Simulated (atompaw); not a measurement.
**Building the PAW (atompaw) potential for Lu (Z = 71) (LDA (PW92), scalar-relativistic).**

atompaw 4.2.0.5 was run on this input:

```
Lu 71
LDA-PW scalarrelativistic loggrid 2001 logderivrange -4 5 226
6 6 5 4 0 0
6 1 0
5 2 1.5
4 3 13.5
0 0 0
c
c
c
c
c
v
c
c
c
v
v
c
c
v
v
3
3.00 2.60 2.80 2.80
y
0.4
n
n
y
3.55
n
y
-0.25
n
custom polynom vanderbiltortho sinc
4 -0.5 troulliermartins
3.00
3.00
2.45
3.00
2.00
3.00
1.25
1.25
PWSCFOUT
UPFDX 0.0125d0 UPFXMIN -7.d0 UPFZMESH 71.d0
END
```

Command:

```bash
atompaw < Lu.input > Lu.log
```

Output (summary file):

```
Completed calculations for Lu (AE)

 Exchange-correlation type: LDA, Perdew-Wang correlation

 Radial integration grid is logarithmic
 r0 =   9.6007809E-05 h =   6.8165544E-03   n =      2001 rmax =   8.0000000E+01

 Scalar relativistic calculation

 AEatom converged in  65 iterations
   nz     =  71.00
   delta  =       1.635005141776E-15

 All Electron Orbital energies:
  n  l      occupancy      energy
  1  0      2.0000000E+00 -4.6447589E+03
  2  0      2.0000000E+00 -7.9097562E+02
  3  0      2.0000000E+00 -1.7946822E+02
  4  0      2.0000000E+00 -3.5923002E+01
  5  0      2.0000000E+00 -4.6516719E+00
  6  0      2.0000000E+00 -3.6773452E-01
  2  1      6.0000000E+00 -6.9613810E+02
  3  1      6.0000000E+00 -1.5101398E+02
  4  1      6.0000000E+00 -2.6575712E+01
  5  1      6.0000000E+00 -2.4568297E+00
  6  1      0.0000000E+00 -1.0573638E-01
  3  2      1.0000000E+01 -1.1679478E+02
  4  2      1.0000000E+01 -1.4383390E+01
  5  2      1.5000000E+00 -1.8059582E-01
  4  3      1.3500000E+01 -9.7941282E-01

 Total energy
   Total                    :   -29108.69908916980785

 ---
 Completed calculations for Lu (SC)

 Exchange-correlation type: LDA, Perdew-Wang correlation

 Radial integration grid is logarithmic
 r0 =   9.6007809E-05 h =   6.8165544E-03   n =      2001 rmax =   8.0000000E+01

 Scalar relativistic calculation

 SCatom converged in   4 iterations
   nz     =  71.00
   delta  =       2.012468536803E-15

 Valence Electron Orbital energies:
  n  l      occupancy      energy
   6  0      2.0000000E+00 -3.6773452E-01
   5  1      6.0000000E+00 -2.4568297E+00
   6  1      0.0000000E+00 -1.0573638E-01
   5  2      1.5000000E+00 -1.8059582E-01
   4  3      1.3500000E+01 -9.7941283E-01

 Total energy
   Total                    :   -29108.69908923906769
   Valence                  :     -983.14935447474488

 PAW parameters:
       lmax =            3
         rc =    3.0138951107168253
        irc =         1520
   rc_shape =    2.6119073851677617
    rc_vloc =    2.8152906521206189
    rc_core =    2.8152906521206189
   Vloc: Norm-conserving Troullier-Martins with l= 4;e=  -5.0000E-01
   Projector type: polynomial pseudization + Vanderbilt ortho.
   Sinc^2 compensation charge shape zeroed at   2.6119E+00

 Number of basis functions     8
 No.   n  nodes  l      Energy         Cp coeff         Occ
  1    6    5    0   -0.3677345E+00  0.2062712E+03  0.2000000E+01
  2  999    6    0    0.4000000E+00  0.1386496E+02  0.0000000E+00
  3    5    3    1   -0.2456830E+01 -0.3039879E+01  0.6000000E+01
  4    6    4    1   -0.1057364E+00  0.4292044E+02  0.0000000E+00
  5    5    2    2   -0.1805958E+00 -0.5863216E+01  0.1500000E+01
  6  999    3    2    0.3550000E+01  0.4122962E+00  0.0000000E+00
  7    4    0    3   -0.9794128E+00 -0.9439027E+02  0.1350000E+02
  8  999    1    3   -0.2500000E+00 -0.1937409E+04  0.0000000E+00

 Eigenvalues of overlap operator (in the basis of projectors):
    1        9.04792880E-02
    2        5.69368516E-01
    3        1.45482874E+00
    4        3.71126771E+00
    5        1.26587501E+02
    6        1.42649507E+02
    7        3.19192486E+02
    8        5.63880274E+06

 Orbital leakage outside PAW augmentation regions
   orb  is_core?  %out_of_sphere
   1 0    T           0.00
   2 0    T           0.00
   3 0    T          -0.00
   4 0    T           0.00
   5 0    T           0.06
   6 0    F          62.19
   2 1    T          -0.00
   3 1    T           0.00
   4 1    T           0.00
   5 1    F           0.68
   6 1    F          89.07
   3 2    T           0.00
   4 2    T           0.00
   5 2    F          31.10
   4 3    F           0.11

 Summary of PAW energies
   Total valence energy     :   -983.14935446672064
   Smooth energy            :     71.27107297981925
   One center               :  -1054.42042744653986
   Smooth kinetic           :     87.87754175205453
   Vloc energy              :     -8.13981469302733
   Smooth exch-corr         :    -11.28817397359623
   One-center xc            :   -570.91271741311391
```

Note: ghost state, extra bound levels that the all-electron valence spectrum of the same l lacks: s at -99.9 eV. A true bound ghost makes a file unfit for plane-wave use.

The run took about 23 s on one core of a shared server CPU.
